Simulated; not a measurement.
A set of 12 reactions (ligand exchange), with CCSD(T)/CBS values in kJ/mol:

| reaction | ΔE |
| --- | --- |
| `ClB[SeH]` + `OCS` → `SCOBCl` + H₂Se | -69.3 |
| `[F][In]([O][SiH3])[O][SiH3]` + HCl → `[SiH3][O][In]([Cl])[O][SiH3]` + H–F | -66.1 |
| `[F][GeH2][I]` + `[OH][GeH3]` → `[F][GeH2][O][GeH3]` + HI | 26.8 |
| `N=[CH][AlH][OH]` + CH₃SH → `C[S][AlH][OH]` + `C=N` | -119.5 |
| `CB[SiH2]SC` + NH₃ → `CB[SiH2]N` + CH₃SH | 23.9 |
| `ClC[SiH](Cl)I` + HCl → `Cl[SiH](Cl)I` + `CCl` | -93.2 |
| `NBS` + `N=CO` → `NB/N=C/O` + H₂S | -1.4 |
| `[OH][Sn][O][SiH3]` + `CNC` → `C[N](C)[Sn][OH]` + `O[SiH3]` | 50.7 |
| `NBC1N[SiH2]1` + `O[SiH2]F` → `NBO[SiH2]F` + `C1N[SiH2]1` | -99.5 |
| `CC[SiH]` + `[SiH3]N[SiH3]` → `[SiH]N([SiH3])[SiH3]` + `CC` | -131.6 |
| `O=C=[N][AlH2]` + `N[SiH2][SiH3]` → `[AlH2][NH][SiH2][SiH3]` + `N=C=O` | 39.2 |
| `[OH][GeH]([Cl])[Cl]` + HBr → `[Cl][GeH]([Cl])[Br]` + H₂O | -38.3 |

Program: an electronic-structure code. Geometries: PBE0-D4/def2-TZVP. ΔE: electronic, gas phase. CCSD(T)/CBS adds triple-zeta CCSD(T) − MP2 to the extrapolated MP2 energy (def2 sets, frozen cores). This one scheme is used for every species. DFT in def2-TZVPP. Elements past krypton have def2 core potentials. For Br, Ge, I, In, Se, Sn outer-core shells are correlated without core-valence functions, which leaves a few kJ/mol of doubt a bond. Scalar relativity is left out up to krypton. One conformer a species, not always the lowest.

(1) Give the mean, mean absolute and largest difference (level minus CCSD(T)/CBS, kJ/mol) for: r2SCAN-D4, PBE0-D4, ωB97X-V, ωB97M-V, B2PLYP, PBE0, HF/def2-TZVPP, MP2/def2-TZVPP, SCS-MP2/def2-TZVPP, CCSD/def2-TZVPP, MP2/def2-QZVPP, SCS-MP2/def2-QZVPP, HF/CBS(def2), CCSD/CBS(def2). (Estimate.)

The largest T1 diagnostic in the set is 0.018, for `N=C=O` (customary mark 0.02).

CCSD(T)/CBS is a level of theory with its own doubt, and the functionals carry their triple-zeta basis error, so these figures describe this set and don't rank the functionals.

Results:

(1) The program gave:
| level | mean | mean absolute | largest |
| --- | --- | --- | --- |
| r2SCAN-D4 | 0.3 | 2.4 | 5.1 |
| PBE0-D4 | 1.2 | 2.6 | 10.5 |
| ωB97X-V | 1.0 | 4.1 | 7.4 |
| ωB97M-V | 0.0 | 3.1 | -8.1 |
| B2PLYP | -0.8 | 4.1 | -6.8 |
| PBE0 | 1.8 | 3.0 | 11.9 |
| HF/def2-TZVPP | -3.1 | 12.9 | -23.4 |
| MP2/def2-TZVPP | -1.5 | 2.3 | -6.5 |
| SCS-MP2/def2-TZVPP | -1.4 | 3.3 | -7.6 |
| CCSD/def2-TZVPP | -1.0 | 4.1 | -8.6 |
| MP2/def2-QZVPP | -1.0 | 2.5 | -5.8 |
| SCS-MP2/def2-QZVPP | -1.0 | 2.5 | -3.6 |
| HF/CBS(def2) | -3.2 | 13.2 | 24.6 |
| CCSD/CBS(def2) | 0.0 | 2.0 | 4.4 |

Wall-clock times of runs on species here (2 to 14 atoms): PBE0-D4/def2-TZVPP single point (46 runs), 0.15 to 18 s each on 2 to 4 threads, plus one NVIDIA H100 GPU for one of the runs; wB97X-V/def2-TZVPP single point (46 runs), 0.4 to 36 s each on 2 to 4 threads, plus one NVIDIA H100 GPU for one of the runs; MP2/def2-QZVPP single point (27 runs), 4.3 to 38 s each on 2 to 4 threads, plus one NVIDIA H100 GPU for 2 of the runs; PBE0-D4/def2-TZVP vibrational analysis (38 runs), 0.8 s to 4.3 min each on 2 to 4 threads, plus one NVIDIA H100 GPU for one of the runs. They ran on various AMD EPYC, Arm Neoverse and Intel Xeon processors (where recorded). Some hosts and some GPUs were shared, so the times are rough. The program was a development build.
